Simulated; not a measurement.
Results of a calculation; reference values are marked as such.
Species: Pa3+. Configuration: [Xe] 4f14 5d10 5f2 6s1.5 6p6 7s0.5 (fractional occupations, a model configuration).

Level of theory: Dirac Kohn-Sham, HCTH/407, spin-unpolarised, spherical densities, point nucleus; open shells are shared between the two j in proportion to 2j + 1 (a radial shooting solver on a logarithmic mesh with Libxc functionals).

Energy parts (eV):
part                       energy
total                  -743251.14
kinetic                 906579.50
electron-nucleus      -1912539.61
Hartree                 275850.81
exchange-correlation    -13141.84

Orbitals (lengths in bohr, moments of r in powers of bohr):
orbital,occ.,eigenvalue (eV),<r^4>,<r^2>
1s1/2,2,-112794.0,2.073e-07,0.0002697
2s1/2,2,-21012.89,0.00002828,0.003981
2p1/2,2,-20256.16,0.00001624,0.002751
2p3/2,4,-16629.32,0.00003014,0.003917
3s1/2,2,-5306.172,0.001007,0.02575
3p1/2,2,-4962.751,0.0008560,0.02316
3p3/2,4,-4129.023,0.001344,0.02930
3d3/2,4,-3584.199,0.0008523,0.02200
3d5/2,6,-3413.865,0.0009704,0.02364
4s1/2,2,-1362.165,0.02056,0.1197
4p1/2,2,-1208.021,0.02100,0.1196
4p3/2,4,-991.4955,0.03173,0.1474
4d3/2,4,-745.5716,0.03352,0.1472
4d5/2,6,-705.5708,0.03760,0.1562
4f5/2,6,-382.0913,0.04102,0.1510
4f7/2,8,-371.7538,0.04340,0.1555
5s1/2,2,-320.2316,0.3787,0.5194
5p1/2,2,-260.9054,0.4587,0.5664
5p3/2,4,-210.3096,0.6992,0.6990
5d3/2,4,-123.5500,1.211,0.8947
5d5/2,6,-116.0521,1.374,0.9523
6s1/2,1.5,-70.5079,8.700,2.479
6p1/2,2,-53.1367,13.49,3.054
6p3/2,4,-44.3153,21.42,3.845
5f5/2,0.857143,-27.6043,11.49,2.422
5f7/2,1.14286,-26.7917,12.59,2.531
6d3/2,0,-23.8355,77.50,7.100
6d5/2,0,-22.9953,88.13,7.585
7s1/2,0.5,-22.5336,212.6,12.43
7p1/2,0,-18.1991,351.4,16.06
7p3/2,0,-16.5714,475.9,18.80
6f5/2,0,-9.9663,926.5,25.43
6f7/2,0,-9.8960,952.9,25.79

The highest occupied level is 7s1/2 at -22.534 eV. The configuration is held as typed, so some empty levels lie below it. The density falls to 0.001 e/bohr^3 at r = 4.00 bohr.

Run time: the calculation behind this needed 0.34 s on one thread (processor not recorded).
